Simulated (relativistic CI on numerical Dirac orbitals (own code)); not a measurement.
Electric-dipole lines of Fr XXXVII

These numbers are calculated, not measured: Dirac-Coulomb-Breit CI, KLI orbitals optimised for each configuration, model QED, unscaled Slater integrals (own radial code, finite nucleus).

CI space (outside the closed core [Ar] 3d10 4p6 4d10): 4s2.4f5, 4s2.4f4.5s, 4s2.4f4.5p, 4s2.4f3.5s2, 4s2.4f3.5s.5p, 4s.4f6, 4s2.4f3.5p2, 4s2.4f4.6s. Levels of other configurations are missing.

```csv
λ vac (Å),Lower,Upper,A (s⁻¹),E lower (eV),E upper (eV)
48.519,4s2.4f5 6H°_9/2 [6],4s2.4f4.5s 6I_7/2 [199],4.94e+05,9.607,265.146
49.975,4s2.4f5 4I°_9/2 [14],4s2.4f4.5s 6I_7/2 [199],3.32e+05,17.054,265.146
50.405,4s2.4f5 2G°_7/2 [24],4s2.4f4.5s 6I_9/2 [200],2.40e+04,20.710,266.684
52.615,4s2.4f5 4G°_9/2 [57],4s2.4f4.5s 6I_7/2 [199],7.36e+03,29.501,265.146
52.797,4s2.4f5 4H°_7/2 [61],4s2.4f4.5s 6I_7/2 [199],2.55e+05,30.314,265.146
52.847,4s2.4f5 4H°_9/2 [62],4s2.4f4.5s 6I_7/2 [199],6.21e+03,30.538,265.146
53.010,4s2.4f5 4F°_9/2 [65],4s2.4f4.5s 6I_7/2 [199],2.84e+05,31.259,265.146
54.049,4s2.4f5 2H°_9/2 [87],4s2.4f4.5s 6I_7/2 [199],2.93e+04,35.754,265.146
54.613,4s2.4f5 4H°_9/2 [97],4s2.4f4.5s 6I_7/2 [199],2.86e+04,38.123,265.146
54.859,4s2.4f5 4G°_11/2 [111],4s2.4f4.5s 6I_9/2 [200],5.45e+03,40.679,266.684
54.976,4s2.4f5 2H°_9/2 [104],4s2.4f4.5s 6I_7/2 [199],7.60e+04,39.623,265.146
55.828,4s2.4f5 2H°_11/2 [133],4s2.4f4.5s 6I_9/2 [200],1.50e+05,44.602,266.684
57.115,4s2.4f5 4F°_9/2 [151],4s2.4f4.5s 6I_7/2 [199],1.18e+04,48.067,265.146
57.388,4s2.4f5 2I°_11/2 [157],4s2.4f4.5s 6I_9/2 [200],1.32e+04,50.639,266.684
57.945,4s2.4f5 2H°_11/2 [162],4s2.4f4.5s 6I_9/2 [200],3.24e+04,52.715,266.684
61.434,4s2.4f5 2F°_5/2 [186],4s2.4f4.5s 6I_7/2 [199],3.72e+04,63.328,265.146
65.197,4s2.4f5 2D°_5/2 [196],4s2.4f4.5s 6I_7/2 [199],7.77e+03,74.979,265.146
```

Terms are leading LS components. Brackets give the number of a level in order of energy, since labels repeat. The list gives strong lines, with weight on those to low levels, without lines whose two gauges differ by over a factor of 2.5, among the lowest 200 of 2907 levels, so that lines to higher ones, which can be the strongest, are missing. Levels whose partners in the same complex of configurations lie outside the list can be far off, and so can their lines. Rates are taken at the computed energies, electric ones in the length gauge.

At this charge energies of transitions that change n are usually good to better than 1 %, and those within a shell (Δn = 0) to a few per cent. Terms inside the open d or f shell come out 10 to 20 % too wide with unscaled integrals.

LS names give the leading component of a level, which can be under half, so a name can repeat, a term be missing and a line seem to break the LS rules.

Time and hardware: the calculation behind this needed 1.3 s on one thread (processor not recorded).
